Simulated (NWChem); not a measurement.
Species: CH₆FInO; SMILES of its parts OC.[F][InH2]

```xyz
10

In     0.2243    -0.7180    -0.0057
H      0.9043    -0.6647    -1.5815
H      0.5311    -1.5001     1.4844
F     -1.7266    -0.1150    -0.0946
C      0.4155     2.6393    -0.2849
O     -0.0065     1.5517     0.5094
H      0.2925     2.4432    -1.3641
H      1.4801     2.8199    -0.0821
H     -0.1437     3.5514    -0.0213
H     -0.9548     1.3190     0.3287
```
Atoms are numbered in this order, from 1.

Computed with NWChem. Medium grid unless said otherwise, to which SCAN and Minnesota functionals are sensitive. The geometry was optimised at PBE0/def2-SVP. No frequency run checked for a minimum. def2 effective core potentials on In; no spin-orbit coupling. Hybrids' shares of exact exchange are those that their runs print; pure functionals count as 0. The functionals differ in more than this share.

```csv
row,share of exact exchange,orbital gap (eV)
PBE/def2-SVP,0.00,5.51
"LDA (Slater exchange, VWN5)/def2-SVP",0.00,5.39
B3LYP/def2-SVP,0.20,7.21
B97-2/def2-SVP,0.21,7.48
r2SCAN0/def2-SVP,0.25,8.16
MPW1K/def2-SVP,0.43,withheld
M05-2X/def2-SVP,0.56,9.72
```

### Question
Fit a straight line of the last column on the one before it, predict the withheld value, and compare with the run.

### Answer

1. Means of the 6 shown rows: x = 0.203, y = 7.245. Slope Σ(x − x̄)(y − ȳ)/Σ(x − x̄)² = 1.657/0.2121 = 7.812; intercept 5.657.
2. The shown rows scatter about the line by 0.296 (root mean square); the largest residual is +0.55, at r2SCAN0/def2-SVP.
3. At x = 0.43 (MPW1K/def2-SVP; inside the shown range) the line gives 9.02.
4. The run gives 9.21, +0.19 from the line, 0.6 times the scatter.
